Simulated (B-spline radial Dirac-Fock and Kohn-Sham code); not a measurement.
Level of theory: configuration-average Dirac-Fock orbitals; a B-spline atomic structure program.

Q: This computed X-ray form factor belongs to an atom or ion in its tabulated ground configuration. Which?

```tsv
sin θ/λ (Å⁻¹)	f₀
0.06	32.754
0.12	32.042
0.18	30.937
0.28	28.505
0.43	24.429
0.53	21.911
0.66	19.073
1.01	13.217
5.56	1.568
```

A: Tc¹⁰⁺, with 33 electrons in [Ar] 3d10 4s2 4p3. f₀ tends to the number of electrons as s goes to zero, which the first rows give only roughly, and the rate of fall reflects the nuclear charge, 43.

Q: This computed X-ray form factor belongs to an atom or ion in its tabulated ground configuration. Which?

```csv
sin θ/λ (Å⁻¹),f₀
0.7,11.269
0.9,10.845
1.1,10.366
1.4,9.594
1.6,9.074
1.8,8.567
3,6.060
3.5,5.245
6,2.428
```

A: Pr⁴⁷⁺, with 12 electrons in [Ne] 3s2. f₀ tends to the number of electrons as s goes to zero, which the first rows give only roughly, and the rate of fall reflects the nuclear charge, 59.

Q: This computed X-ray form factor belongs to an atom or ion in its tabulated ground configuration. Which?

```
sin θ/λ (Å⁻¹)      f₀
         0.15  38.986
         0.19  38.397
          0.3  36.219
         0.49  31.293
         0.63  27.505
         1.03  19.339
         1.68  12.750
         2.15   9.386
         3.51   5.081
```

A: Nd²⁰⁺, with 40 electrons in [Kr] 4d4. f₀ tends to the number of electrons as s goes to zero, which the first rows give only roughly, and the rate of fall reflects the nuclear charge, 60.

Q: This computed X-ray form factor belongs to an atom or ion in its tabulated ground configuration. Which?

```csv
sin θ/λ (Å⁻¹),f₀
0.05,39.967
0.1,39.869
0.45,37.490
0.6,35.722
1.1,28.396
2.5,14.667
3,12.291
4,8.541
6,5.069
```

A: Pa⁵¹⁺, with 40 electrons in [Kr] 4d4. f₀ tends to the number of electrons as s goes to zero, which the first rows give only roughly, and the rate of fall reflects the nuclear charge, 91.
